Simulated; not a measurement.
Total energies of cis-[Co(NCS)2(en)2]+ (C₆H₁₆CoN₆S₂⁺) from the program at PBE0-D4/def2-TZVP, gas phase (1 Eh = 27.2114 eV = 2625.5 kJ/mol). The reference geometry is relaxed at PBE-D4/def2-SVP.

Cartesian coordinates in Å:
```
Co -0.189 0.168 0.060
N -0.746 1.784 -0.758
C -1.797 2.395 -0.863
S -3.119 3.256 -1.063
N -1.515 0.186 1.415
C -2.204 1.040 1.948
S -3.138 2.079 2.709
N 1.350 0.209 -1.281
C 2.284 1.275 -0.819
C 2.377 1.204 0.698
N 0.992 1.233 1.219
H 1.863 -0.673 -1.432
H 0.960 0.484 -2.195
H 3.283 1.193 -1.294
H 1.837 2.244 -1.118
H 2.856 0.256 1.024
H 2.994 2.035 1.100
H 0.580 2.177 1.121
H 0.932 0.990 2.218
N -1.447 -0.829 -1.078
C -1.131 -2.274 -1.038
C -0.738 -2.607 0.394
N 0.327 -1.654 0.819
H -2.350 -0.637 -0.611
H -1.530 -0.462 -2.037
H -1.984 -2.900 -1.374
H -0.289 -2.469 -1.737
H -1.604 -2.438 1.064
H -0.421 -3.665 0.497
H 1.256 -2.022 0.564
H 0.311 -1.577 1.847
```

| state | geometry | energy (Eh) |
| --- | --- | --- |
| charge 1 singlet | reference | -2744.94295 |
| charge 2 doublet | reference | -2744.54891 |
| charge 2 doublet | relaxed at PBE-D4/def2-SVP | -2744.56474 |
| charge 1 triplet | relaxed at PBE-D4/def2-SVP | -2744.92132 |
| charge 1 quintet | relaxed at PBE-D4/def2-SVP | -2744.92255 |

Single mean-field runs in def2-TZVP are fitted with def2-universal-jkfit.

Q: Work out the vertical ionisation energy to the doublet.

A: E(charge 2 doublet) − E(charge 1 singlet) = -2744.54891 − (-2744.94295) = 0.39404 Eh = 10.72 eV. For comparison, −ε of the highest occupied level is 9.18 eV at this level, 1.54 eV less.

Q: How much does the charge 2 doublet relax, and what is the adiabatic ionisation energy?

A: Relaxation: -2744.54891 − (-2744.56474) = 0.01583 Eh = 0.43 eV. Adiabatic ionisation energy: 0.37821 Eh = 10.29 eV, without zero-point energy. 

Q: Which of the charge 1 states is lowest, and how far above it are the others?

A: The singlet. triplet: -2744.92132 − (-2744.94295) = 0.02163 Eh = 56.8 kJ/mol; quintet: -2744.92255 − (-2744.94295) = 0.02040 Eh = 53.6 kJ/mol.

The restricted singlet is unstable towards broken spin symmetry in Hartree–Fock (as tested in another run); at PBE0-D4/def2-TZVP this wasn't settled.

Timing: 5 timed runs behind this (PBE0-D4/def2-TZVP single point; inputs of 31 atoms) took 5 to 10 s of wall time each (median 8.5 s), on one NVIDIA H100 GPU, with 2 threads of AMD EPYC 7R13. Launch command: `dft run in.yaml --threads 2 --pin off --events-out ev --progress --plain --max-ram 31744MiB --backend cuda --devices 0, --max-vram 18GiB`. The hosts and some GPUs were shared, and the program was a development build.
